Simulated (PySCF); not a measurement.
Calculated NMR data

Computed data (PySCF): GIAO PBE0/pcSseg-1 shieldings, structure optimised with GFN2-xTB. Rapidly exchanging positions averaged, non-relativistic Hamiltonian, one computed conformer, no solvent model.

Shifts are taken against calculated references (same method and geometry level): ¹H and ¹³C against TMS. Where no couplings were computed, multiplicities follow the n + 1 count of equivalent neighbours, and m marks all less simple cases (inequivalent or close neighbours, rings, F or P nearby). Acid and N–H amide carbonyl carbons lie up to 10 ppm further downfield in solution (hydrogen bonding). Shifts are as computed. Against solution values, carbons near 30 ppm lie about +3 ppm off and those near 130 ppm about +5 ppm. Of 1211 compounds with measured shifts, 218 miss one by over three times the rms of a fit or turn the order of signals round; such compounds aren't used in these exercises. OH and NH positions are gas-phase values without hydrogen bonding to other molecules.

Compound 1 (C8H9NO). ¹H NMR (600 MHz, computed): δ 7.16 (d, 1H), 6.91 (d, 1H), 6.70 (d, 1H), 6.51 (br, 1H), 5.01 (br s, 1H), 4.69 (br s, 1H), 1.98 (s, 3H). ¹³C{¹H} NMR (computed): δ 166.5 (C), 156.1 (C), 155.3 (CH), 145.8 (CH), 126.6 (C), 116.5 (CH), 100.7 (CH2), 24.3 (CH3). Structure: SMILES C=C1C=C/C1=C/NC(C)=O.

Compound 2 (C3H12N2OSi). ¹H NMR (600 MHz, computed): δ 4.12 (q, 2H), 1.40 (t, 3H), 0.38 (br s, 4H), -0.13 (s, 3H). ¹³C{¹H} NMR (computed): δ 62.0, 21.0, 0.2. Structure: `CCO[Si](C)(N)N`.

Cost: of two timed runs behind this (PBE0/pcSseg-1 NMR shielding; inputs of 19 atoms), the shorter needed 29 s of wall time and the longer 37 s, on one thread of Arm Neoverse V1. The hosts were shared with other jobs.
